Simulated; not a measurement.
Results of a calculation; reference values are marked as such.
The argon ion Ar2+, 16 electrons, occupied as [Ne] 3s2 3p4.

Level of theory: Dirac Kohn-Sham, PBE, spin-unpolarised, spherical densities, point nucleus; open shells are shared between the two j in proportion to 2j + 1; speed of light set to 685.18 atomic units (5 times the physical value, a model run) (a radial shooting solver on a logarithmic mesh with Libxc functionals).

Energy parts (eV):
total: -14307.112
kinetic: 14296.087
electron-nucleus: -33609.673
Hartree: 5817.689
exchange-correlation: -811.215

Orbitals (lengths in bohr, moments of r in powers of bohr; <r^-3> diverges for s and p1/2):
| orbital | occ. | eigenvalue (eV) | <r^-3> | <r> |
|---|---|---|---|---|
| 1s1/2 | 2 | -3137.972 | - | 0.08618 |
| 2s1/2 | 2 | -324.8176 | - | 0.4158 |
| 2p1/2 | 2 | -259.9348 | - | 0.3768 |
| 2p3/2 | 4 | -259.8460 | 125.0 | 0.3769 |
| 3s1/2 | 2 | -50.2939 | - | 1.334 |
| 3p1/2 | 1.33333 | -35.4332 | - | 1.468 |
| 3p3/2 | 2.66667 | -35.4244 | 12.51 | 1.468 |

The highest occupied level is 3p3/2 at -35.424 eV. The density falls to 0.001 e/bohr^3 at r = 3.19 bohr.

Time and hardware: the run behind this took 0.09 s of wall time on one thread (processor not recorded).
